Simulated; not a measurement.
The numbers below are computed, except where a source is named.
Ionisation ladder of lanthanum, from La I to La V. Each ion is in the ground configuration listed by NIST, and IE = E(next ion) - E(this ion). Level of theory: scalar-relativistic Kohn-Sham, BLYP, spin-unpolarised, spherical densities, point nucleus (a radial shooting solver on a logarithmic mesh with Libxc functionals).

| species | configuration | E (hartree) | IE, Delta-SCF (eV) | -e(HOMO) (eV) | HOMO | <r> HOMO (bohr) | IE, NIST (eV) | kind | error (eV) |
|---|---|---|---|---|---|---|---|---|---|
| La I | [Xe] 5d1 6s2 | -8494.0177 | 6.088 | 2.896 | 5d | 3.01 | 5.577 | exp. | +0.511 |
| La II | [Xe] 5d2 | -8493.7939 | 10.743 | 7.103 | 5d | 2.93 | 11.185 | exp. | -0.442 |
| La III | [Xe] 5d1 | -8493.3991 | 18.866 | 14.612 | 5d | 2.62 | 19.177 | exp. | -0.311 |
| La IV | [Xe] | -8492.7058 | 50.600 | 44.517 | 5p | 1.76 | 50.0 | semi-emp. | +0.650 |
| La V | [Kr] 4d10 5s2 5p5 | -8490.8463 | 63.158 | 56.810 | 5p | 1.71 | 62 | semi-emp. | +1.558 |

Reference values: NIST Atomic Spectra Database (exp. = measured, semi-emp. = semi-empirical, theory = theoretical value adopted there). Errors are taken from the NIST values before rounding. The ionisation energy per charge of the ion left behind rises most, in proportion, at La IV ([Xe]), from 6.289 to 12.650 eV. Against the entries that are not theoretical the mean signed error is +1.5 % and the largest +9.2 %. Spin polarisation and multiplet splitting are left out, so open shells lie too high by an amount that depends on their filling. Spin-orbit splitting is averaged out at the scalar-relativistic level.

Beside tabulated values, note that spin-unpolarised runs miss the spin-polarisation part of the exchange energy of open shells.

Time and hardware: 6 timed runs behind this needed 0.11 to 3.3 s of wall time each (median 0.11 s), on one thread (processor not recorded).
